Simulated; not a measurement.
A set of 12 reactions (hydrolysis), with CCSD(T)/CBS values in kJ/mol:

| reaction | ΔE |
| --- | --- |
| `O[SiH2][SiH](F)F` + H₂O → `O[SiH2][SiH](O)F` + H–F | 34.8 |
| `[SH][GaH][CH2][SbH2]` + H₂O → `[OH][GaH][SH]` + `[CH3][SbH2]` | -44.9 |
| `C[CH](C)[In]([F])[CH](C)C` + H₂O → `C[CH](C)[In]([OH])[CH](C)C` + H–F | 44.2 |
| `[SH][GaH][CH2][SbH2]` + H₂O → `[OH][SbH2]` + `[CH3][GaH][SH]` | 4.9 |
| `N[SiH2]C[TeH]` + H₂O → `N[SiH2]CO` + H₂Te | 90.9 |
| `C[SiH](Cl)[SeH]` + H₂O → `C[SiH](O)[SeH]` + HCl | 2.1 |
| `CO/C=C(/N)O` + H₂O → `COC=C(O)O` + NH₃ | 14.5 |
| `[NH2][SbH][CH2]S` + H₂O → `[NH2][SbH][CH2]O` + H₂S | 60.1 |
| `CBC[SiH2]S` + H₂O → `OC[SiH2]S` + `BC` | 141.7 |
| `CC1=CC(C)=[O+][Al-]([CH3])([OH])[O]1` + H₂O → `CC1=CC(C)=[O+][Al-]([OH])([OH])[O]1` + CH₄ | -141.0 |
| `CC(O)CN` + H₂O → `NCC(O)O` + CH₄ | 3.1 |
| `F[SiH2]S[SiH2]Cl` + H₂O → `O[SiH2]S[SiH2]F` + HCl | -1.3 |

Isolated molecules relaxed with PBE0-D4/def2-TZVP; ΔE leaves out vibrations. CBS: MP2 limit from def2 TZ/QZ plus the TZ coupled-cluster correction, frozen cores. This one scheme is used for every species. Functionals use def2-TZVPP. B3LYP here is the variant with VWN-RPA as its local correlation; programs differ in this. def2 core potentials past Kr. For Ga, In, Sb, Se, Te outer-core shells are correlated without core-valence functions, which leaves a few kJ/mol of doubt a bond. Scalar relativity is left out up to krypton. One conformer a species, not always the lowest.

(1) Give the mean, mean absolute and largest difference (level minus CCSD(T)/CBS, kJ/mol) for: PBE0-D4, B3LYP-D4, ωB97M-V, r2SCAN, PBE0, B3LYP, HF/def2-TZVPP, SCS-MP2/def2-TZVPP, CCSD/def2-TZVPP, CCSD(T)/def2-TZVPP, MP2/def2-QZVPP, SCS-MP2/def2-QZVPP, MP2/CBS(def2), CCSD/CBS(def2). (An estimate is asked.)

The largest T1 diagnostic in the set is 0.015, for `CC1=CC(C)=[O+][Al-]([OH])([OH])[O]1` (customary mark 0.02).

CCSD(T)/CBS is a level of theory with its own doubt, and the functionals carry their triple-zeta basis error, so these figures describe this set and don't rank the functionals.

Results:

(1) The program gave:
| level | mean | mean absolute | largest |
| --- | --- | --- | --- |
| PBE0-D4 | -2.3 | 4.8 | -16.4 |
| B3LYP-D4 | -7.0 | 8.6 | -19.3 |
| ωB97M-V | -6.1 | 7.1 | -18.6 |
| r2SCAN | -7.0 | 8.9 | -19.6 |
| PBE0 | -5.0 | 7.1 | -21.0 |
| B3LYP | -11.8 | 14.8 | -27.7 |
| HF/def2-TZVPP | -14.7 | 18.5 | -31.9 |
| SCS-MP2/def2-TZVPP | -4.6 | 4.7 | -11.1 |
| CCSD/def2-TZVPP | -5.9 | 6.0 | -13.6 |
| CCSD(T)/def2-TZVPP | -4.6 | 4.6 | -10.6 |
| MP2/def2-QZVPP | 2.8 | 4.1 | 10.5 |
| SCS-MP2/def2-QZVPP | -2.0 | 2.6 | -8.1 |
| MP2/CBS(def2) | 4.7 | 5.7 | 14.5 |
| CCSD/CBS(def2) | -1.3 | 2.0 | -3.3 |

Wall-clock times of runs on species here (2 to 23 atoms): PBE0-D4/def2-TZVPP single point (33 runs), 0.15 to 7 s each on 2 to 4 threads, plus one NVIDIA H100 GPU for 4 of the runs; B97M-V/def2-TZVPP single point (28 runs), 0.45 to 16 s each on 2 to 4 threads, plus one NVIDIA H100 GPU for 4 of the runs; MP2/def2-QZVPP single point (25 runs), 3.7 to 43 s each on 2 to 4 threads, plus one NVIDIA H100 GPU for 5 of the runs; PBE0-D4/def2-TZVP vibrational analysis (24 runs), 0.8 s to 4.5 min each on 2 to 4 threads. They ran on various AMD EPYC, Arm Neoverse and Intel Xeon processors (where recorded). Some hosts and some GPUs were shared, so the times are rough. The program was a development build.
